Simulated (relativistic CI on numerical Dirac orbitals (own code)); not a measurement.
# Inner-shell lines of Hg60+

Computed by Dirac-Coulomb-Breit CI, orbitals from a KLI potential per configuration, model QED, valence Slater integrals scaled by 0.85 (own radial code, finite nucleus).

Configuration list (outside the closed core 1s2 2s2 3s2 3p6): 2p6 3d2, 2p5 3d3, 2p5 3d2 4s, 2p5 3d2 4d. Levels of other configurations are missing.

The table holds the strongest lines. The upper levels have an inner-shell vacancy. Auger decay, open to those above the ionisation limit, is not computed, and radiative decays to configurations outside the model are missing too. Absolute energies can be off by a few tenths of a per cent, and at this charge the scaling can make term splittings too narrow, so close lines can change order. LS names give the leading component, which can be well under half, for lower levels too. Brackets number the levels in order of energy.

```tsv
E (eV)	Upper	Lower	A (s⁻¹)	gA (s⁻¹)
10388.6	2p5 3d3 3F°_4 [49]	2p6 3d2 3F_3 [3]	9.82e+14	8.84e+15
10396.4	2p5 3d3 1H°_5 [58]	2p6 3d2 1G_4 [5]	1.29e+15	1.42e+16
10402.9	2p5 3d3 3D°_1 [31]	2p6 3d2 3F_2 [1]	3.05e+15	9.14e+15
10404.2	2p5 3d3 3G°_3 [32]	2p6 3d2 3F_2 [1]	2.81e+15	1.97e+16
10404.8	2p5 3d3 3D°_3 [78]	2p6 3d2 1D_2 [8]	1.34e+15	9.35e+15
10406.5	2p5 3d3 3F°_2 [33]	2p6 3d2 3F_2 [1]	1.87e+15	9.36e+15
10406.9	2p5 3d3 3D°_1 [35]	2p6 3d2 3P_0 [2]	3.07e+15	9.20e+15
10407.8	2p5 3d3 3F°_4 [77]	2p6 3d2 3F_4 [7]	3.21e+15	2.89e+16
10408.2	2p5 3d3 1G°_4 [64]	2p6 3d2 1G_4 [5]	3.44e+15	3.10e+16
10414.6	2p5 3d3 1F°_3 [67]	2p6 3d2 1G_4 [5]	3.28e+15	2.30e+16
10415.2	2p5 3d3 3F°_3 [60]	2p6 3d2 3F_3 [3]	1.98e+15	1.39e+16
10419.7	2p5 3d3 3D°_3 [79]	2p6 3d2 3F_4 [7]	3.35e+15	2.35e+16
12232.7	2p5 3d3 1G°_4 [92]	2p6 3d2 1G_4 [5]	2.41e+15	2.17e+16
12234.2	2p5 3d3 3F°_3 [91]	2p6 3d2 3P_2 [4]	1.52e+15	1.06e+16
12238.9	2p5 3d3 3D°_2 [90]	2p6 3d2 3F_3 [3]	2.32e+15	1.16e+16
12240.3	2p5 3d3 3G°_5 [106]	2p6 3d2 3F_4 [7]	2.01e+15	2.21e+16
12240.4	2p5 3d3 3G°_4 [107]	2p6 3d2 3F_4 [7]	1.22e+15	1.10e+16
12240.9	2p5 3d3 3D°_3 [108]	2p6 3d2 3F_4 [7]	1.50e+15	1.05e+16
12242.9	2p5 3d3 3D°_3 [111]	2p6 3d2 1D_2 [8]	1.52e+15	1.07e+16
12247.0	2p5 3d3 3D°_3 [95]	2p6 3d2 1G_4 [5]	1.64e+15	1.15e+16
```

Timing: the run behind this took 2.2 s of wall time on one thread (processor not recorded).
